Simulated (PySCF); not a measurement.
Bonds: Cu1-S2 2.214 Å, Cu1-S11 2.142 Å, S2-C3 1.809 Å, S2-C4 1.809 Å. C3 carries H5, H6, H7; C4 carries H8, H9, H10; S11 carries H12.

No relativistic terms, a single conformation, averaged over atoms made equivalent by symmetry, fast rotation or ring inversion, gas phase. B3LYP/pcSseg-1 (pcSseg-2 on Cu) with gauge-including orbitals; structure optimised with PBE0-D3(BJ)/def2-SVP; PySCF 2.14.

Chemical shifts δ = σref − σ; 13C (179.24 ppm) and 1H (31.38 ppm) against TMS; 33S (485.41 ppm) vs CS2, all at this level.

```tsv
atoms	nucleus	count	δ (ppm)
H5/H6/H7/H8/H9/H10	1H	6	?
C3/C4	13C	2	?
S11	33S	1	-311
H12	1H	1	-1.35
S2	33S	1	-77
```

Q: Complete the table.

A: 
- C3/C4: 25.0 ppm, carbon bonded to S, 3 H
- H5/H6/H7/H8/H9/H10: 2.29 ppm, hydrogen on a carbon bonded to S

OH and NH positions are those of a molecule without intermolecular hydrogen bonds; in solution they move with solvent, concentration and temperature, and exchange usually removes their couplings. Shifts are as computed, not scaled to solution data. Of 1211 compounds with measured shifts, 218 miss one by over three times the rms of a fit or turn the order of signals round; such compounds aren't used in these exercises.

Cost: the B3LYP/pcSseg-1 Cu:pcSseg-2 NMR shielding run behind this (12 atoms in its input) took 22 s (wall time) on one thread of Arm Neoverse V2, with a peak memory of 1.1 GiB. The host was shared with other jobs.
